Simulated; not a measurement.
Reactions of CH6OSSiSn (`C[S][Sn][O][SiH3]`).

Calculated with an electronic-structure code (gas phase, PBE0-D4/def2-TZVP geometries, no zero-point term in ΔE). CBS: MP2 limit from def2 TZ/QZ plus the TZ coupled-cluster correction, frozen cores. This one scheme is used for every species, atoms too. DFT in def2-TZVPP. B3LYP here is the variant with VWN-RPA as its local correlation; programs differ in this. Open shells (•) are unrestricted, without spin–orbit coupling. Spin–orbit coupling would lower the free atoms: a little for C, O, S, Si; strongly for Sn. Elements past krypton have def2 core potentials. For Sn outer-core shells are correlated without core-valence functions, so the limit isn't a true one: a few kJ/mol of doubt a bond, and 10 to 20 or more in all where bonds break to atoms. Each species was taken in one conformer, which may not be the lowest.

```tsv
reaction	CCSD(T)/CBS(def2) (kJ/mol)
`C[S][Sn][O][SiH3]` + `O[SiH](Cl)Cl` → `[SiH3]O[SiH](Cl)Cl` + `C[S][Sn][OH]`	5
`C[S][Sn][O][SiH3]` + H₂O → `C[S][Sn][OH]` + `O[SiH3]`	27
`C[S][Sn][O][SiH3]` + `C[SiH](O)S` → `C[Si](O)([SiH3])S` + `C[S][Sn][OH]`	?
`C[S][Sn][O][SiH3]` + `O[SiH3]` → `[SiH3][O][Sn][O][SiH3]` + CH₃SH	2
`C[S][Sn][O][SiH3]` + CH₃SH → `C[S][Sn][S]C` + `O[SiH3]`	3
`C[S][Sn][O][SiH3]` → C• + 6 H• + O• + S• + Si• + Sn•	?
`C[S][Sn][O][SiH3]` + H–F → `[F][Sn][O][SiH3]` + CH₃SH	-12
`C[S][Sn][O][SiH3]` → `C[S][Sn][OH]` + `[SiH2]`	345
`C[S][Sn][O][SiH3]` + HCl → `C[S][Sn][Cl]` + `O[SiH3]`	?
```

Fill in the missing values. (Best estimate.)

Computed: `C[S][Sn][O][SiH3]` + `C[SiH](O)S` → `C[Si](O)([SiH3])S` + `C[S][Sn][OH]`: +113.1 kJ/mol; `C[S][Sn][O][SiH3]` → C• + 6 H• + O• + S• + Si• + Sn•: +3746.2 kJ/mol; `C[S][Sn][O][SiH3]` + HCl → `C[S][Sn][Cl]` + `O[SiH3]`: -49.2 kJ/mol.

Largest T1 diagnostic: 0.016, for `[F][Sn][O][SiH3]`.

Wall-clock times of runs on species here (2 to 13 atoms): PBE0-D4/def2-TZVPP single point (16 runs), 0.15 to 8.5 s each on 2 to 4 threads, plus one NVIDIA H100 GPU for 3 of the runs; PBE0-D4/def2-TZVP relaxation (16 runs), 0.65 s to 1.8 min each on 2 to 4 threads, plus one NVIDIA H100 GPU for 3 of the runs. They ran on various AMD EPYC, Arm Neoverse and Intel Xeon processors (where recorded). Some hosts and some GPUs were shared, and the program was a development build.
